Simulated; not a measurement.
The numbers below are computed, except where a source is named.
Th21+, 69 electrons, occupied as [Xe] 4f14 5d1.

Code: a radial shooting solver on a logarithmic mesh with Libxc functionals. Model: Dirac Kohn-Sham, SOGGA, spin-unpolarised, spherical densities, point nucleus; open shells fill j = l - 1/2 first.

Energy parts (hartree):
| part | energy |
|---|---|
| total | -26371.6002 |
| kinetic | 32018.2888 |
| electron-nucleus | -66612.4347 |
| Hartree | 8656.9634 |
| exchange-correlation | -434.4177 |

Orbitals (lengths in bohr, moments of r in powers of bohr; r(90%) holds 90 % of the orbital's charge):
orbital,occ.,eigenvalue (hartree),r(90%)
1s1/2,2,-4051.829,0.0260
2s1/2,2,-764.6489,0.0923
2p1/2,2,-737.3549,0.0801
2p3/2,4,-611.1611,0.0933
3s1/2,2,-204.2463,0.224
3p1/2,2,-191.8923,0.216
3p3/2,4,-162.9454,0.241
3d3/2,4,-143.3014,0.216
3d5/2,6,-137.3557,0.223
4s1/2,2,-63.67147,0.473
4p1/2,2,-58.14288,0.477
4p3/2,4,-50.61442,0.526
4d3/2,4,-41.77564,0.535
4d5/2,6,-40.37315,0.550
4f5/2,6,-28.76782,0.559
4f7/2,8,-28.40399,0.566
5s1/2,2,-25.88160,0.933
5p1/2,2,-23.65942,0.967
5p3/2,4,-21.62392,1.05
5d3/2,1,-18.18783,1.13
5d5/2,0,-17.82814,1.15
6s1/2,0,-13.99221,1.61
5f5/2,0,-13.73515,1.31
5f7/2,0,-13.65212,1.32
6p1/2,0,-13.00624,1.67
6p3/2,0,-12.19819,1.78
6d3/2,0,-10.63762,1.93
6d5/2,0,-10.48555,1.95

The highest occupied level is 5d3/2 at -494.92 eV. For comparison, the ionisation energy in NIST's Atomic Spectra Database is 508 eV (theoretical). In exact Kohn-Sham theory the highest level is minus the ionisation energy, but local and semilocal functionals leave it too shallow, through self-interaction and a potential that decays too fast; potentials with the right tail come closer.

Beside tabulated values, note that spin-unpolarised runs miss the spin-polarisation part of the exchange energy of open shells.

The calculation behind this took 0.25 s (wall time) on one thread (processor not recorded).
